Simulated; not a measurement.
A set of 12 reactions (ligand exchange), with CCSD(T)/CBS values in kJ/mol:

| reaction | ΔE |
| --- | --- |
| `CC1(F)C=C1[SiH3]` + `CO[SiH](O)Cl` → `CO[SiH](Cl)O[SiH3]` + `CC1(F)C=C1` | -80.8 |
| `[OH][InH2]` + HBr → `[Br][InH2]` + H₂O | -109.9 |
| `BCBF` + `C=CN[SiH3]` → `BN([SiH3])C=C` + `CBF` | -123.4 |
| `[SiH3][CH]1[AlH][SiH2]1` + `[OH][Cd][Cl]` → `[SiH3][O][Cd][Cl]` + `[CH2]1[AlH][SiH2]1` | -49.3 |
| `[CH3][GeH]([SiH3])[Cl]` + `C[O][SnH]([OH])[Cl]` → `C[O][SnH]([Cl])[O][SiH3]` + `[CH3][GeH2][Cl]` | -89.6 |
| `[OH][Ge][Cl]` + H–F → `[OH][Ge][F]` + HCl | 8.1 |
| `C[NH][AlH][O][SiH3]` + `OC([SiH3])S` → `[SiH3]OC([SiH3])S` + `C[NH][AlH][OH]` | 12.1 |
| `[OH][GeH2][NH][SiH](O)O` + CH₃SH → `CS[SiH](O)O` + `[NH2][GeH2][OH]` | 34.3 |
| `[OH][GeH2][NH][SiH](O)O` + `C[SiH](F)S` → `C[SiH](F)S[SiH](O)O` + `[NH2][GeH2][OH]` | 20.7 |
| `[F][Ga]([Br])[Br]` + NH₃ → `[NH2][Ga]([Br])[Br]` + H–F | 23.2 |
| `C=C[Si@@H](O)O[Si@@H](C)O` + HBr → `C[SiH](O)Br` + `C=C[SiH](O)O` | 23.9 |
| `FC(F)(Cl)C[SiH3]` + `BO[SiH2]S` → `BO[SiH2]S[SiH3]` + `CC(F)(F)Cl` | -74.8 |

Program: an electronic-structure code. Geometries: PBE0-D4/def2-TZVP. ΔE: electronic, gas phase. CCSD(T)/CBS is the MP2 limit (def2-TZVPP, def2-QZVPP) plus CCSD(T) − MP2 in def2-TZVPP, frozen cores. This one scheme is used for every species. DFT in def2-TZVPP. B3LYP here is the variant with VWN-RPA as its local correlation; programs differ in this. def2 core potentials past Kr. For Br, Cd, Ga, Ge, In, Sn outer-core shells are correlated without core-valence functions, which leaves a few kJ/mol of doubt a bond. Scalar relativity is left out up to krypton. One conformer a species, not always the lowest. Close contacts that the SMILES don't draw, and that count in the energies: H···Al 1.90 Å in `[SiH3][CH]1[AlH][SiH2]1`.

**Question.** Give the mean, mean absolute and largest difference (level minus CCSD(T)/CBS, kJ/mol) for: PBE-D4, r2SCAN-D4, PBE0-D4, B3LYP-D4, ωB97X-V, r2SCAN, PBE0, B3LYP, MP2/def2-TZVPP, SCS-MP2/def2-TZVPP, CCSD/def2-TZVPP, CCSD(T)/def2-TZVPP, HF/def2-QZVPP, HF/CBS(def2). (Estimate.)

**Answer.** Computed: 
```json
{"level": "PBE-D4", "mean": "4.5", "mean absolute": "10.2", "largest": "26.1"}
{"level": "r2SCAN-D4", "mean": "2.3", "mean absolute": "5.1", "largest": "15.4"}
{"level": "PBE0-D4", "mean": "2.3", "mean absolute": "7.1", "largest": "16.8"}
{"level": "B3LYP-D4", "mean": "0.9", "mean absolute": "3.6", "largest": "13.0"}
{"level": "ωB97X-V", "mean": "1.0", "mean absolute": "3.8", "largest": "13.1"}
{"level": "r2SCAN", "mean": "2.2", "mean absolute": "5.4", "largest": "16.4"}
{"level": "PBE0", "mean": "2.4", "mean absolute": "7.7", "largest": "18.3"}
{"level": "B3LYP", "mean": "1.3", "mean absolute": "6.6", "largest": "19.2"}
{"level": "MP2/def2-TZVPP", "mean": "-0.3", "mean absolute": "1.7", "largest": "-4.3"}
{"level": "SCS-MP2/def2-TZVPP", "mean": "-0.6", "mean absolute": "4.8", "largest": "-14.0"}
{"level": "CCSD/def2-TZVPP", "mean": "0.8", "mean absolute": "5.2", "largest": "-14.3"}
{"level": "CCSD(T)/def2-TZVPP", "mean": "1.6", "mean absolute": "3.8", "largest": "-6.3"}
{"level": "HF/def2-QZVPP", "mean": "-5.6", "mean absolute": "16.4", "largest": "-55.6"}
{"level": "HF/CBS(def2)", "mean": "-5.6", "mean absolute": "16.5", "largest": "-55.6"}
```

The largest T1 diagnostic in the set is 0.017, for `[OH][InH2]` (customary mark 0.02).

CCSD(T)/CBS is a level of theory with its own doubt, and the functionals carry their triple-zeta basis error, so these figures describe this set and don't rank the functionals.

Wall-clock times of runs on species here (2 to 18 atoms): PBE-D4/def2-TZVPP single point (44 runs), 0.2 to 15 s each on 2 to 4 threads, plus one NVIDIA H100 GPU for 6 of the runs; B3LYP-D4/def2-TZVPP single point (44 runs), 0.25 to 11 s each on 2 to 4 threads, plus one NVIDIA H100 GPU for 6 of the runs; wB97X-V/def2-TZVPP single point (44 runs), 0.4 to 17 s each on 2 to 4 threads, plus one NVIDIA H100 GPU for 6 of the runs; CCSD(T)/def2-QZVPP single point (11 runs), 0.75 to 34 s each on 2 to 4 threads, plus one NVIDIA H100 GPU for 4 of the runs; CCSD(T)/def2-TZVPP single point (44 runs), 0.25 s to 11 min each on 2 to 4 threads, plus one NVIDIA H100 GPU for 9 of the runs; PBE0-D4/def2-TZVP vibrational analysis (31 runs), 0.8 s to 4.3 min each on 2 to 4 threads, plus one NVIDIA H100 GPU for 2 of the runs. They ran on various AMD EPYC, Arm Neoverse and Intel Xeon processors (where recorded). Some hosts and some GPUs were shared with other jobs. The program was a development build.
